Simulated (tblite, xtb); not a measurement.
C$_{5}$H$_{9}$NO (SMILES CN1CCCC1=O), singlet, at a GFN2-xTB geometry. Base run: xtb with GFN1-xTB.

The xtb input:
```
$ xtb mol.xyz --gfn 1 --json

# file mol.xyz
16

C      2.10718030    -0.10566990     0.05077275
N      0.69270521     0.08905907    -0.09332066
C      0.14997135     0.98033666    -1.08972839
C     -1.32752946     1.09849129    -0.69883366
C     -1.60250964    -0.19679329     0.06324944
C     -0.23541035    -0.62430679     0.57963264
O     -0.00257823    -1.45674522     1.42691988
H      2.59806457     0.83177957     0.32361649
H      2.54565104    -0.47833752    -0.87929269
H      2.25899065    -0.83912003     0.84118692
H      0.27013507     0.54960589    -2.09371243
H      0.67024368     1.94223616    -1.06616009
H     -1.46840915     1.95525366    -0.03929380
H     -1.97158737     1.22354647    -1.56688659
H     -2.30886961    -0.08111558     0.88246881
H     -1.97274293    -0.98564829    -0.59459778
```

Programs used: tblite, xtb; a row that names a program was run with it.

Each row names what was changed in the base input (with any setting that the change needs).

| change | ΔE vs base (kJ/mol) | HOMO-LUMO gap (eV) | dipole (D) | G_solv (kcal/mol) | SCF cycles |
|---|---|---|---|---|---|
| base | 0.00 | 5.23 | 5.16 | - | 10 |
| program = tblite; method = gfn1; option = (--etemp, 2000) | 0.00 | - | - | - | - |
| alpb = methanol | -35.9 | 5.09 | 5.89 | -9.71 | 9 |
| acc = 30 | 0.00 | 5.23 | 5.16 | - | 7 |
| gbsa = chcl3 | -41.2 | 5.09 | 5.89 | -10.93 | 9 |
| acc = 0.1 | 0.00 | 5.23 | 5.16 | - | 12 |
| file = coord | 0.00 | 5.23 | 5.16 | - | 10 |
| etemp = 3000 | 0.00 | 5.23 | 5.16 | - | 10 |
| etemp = 5000 | -0.45 | 5.24 | 5.17 | - | 10 |
| program = tblite; method = gfn1 | 0.00 | - | - | - | - |
| program = tblite; method = gfn1; option = (--efield, 0,0,0.1) | 7.44 | - | - | - | - |

ALPB and GBSA are two models with their own fitted parameters for each solvent, which aren't always the measured dielectric constant.
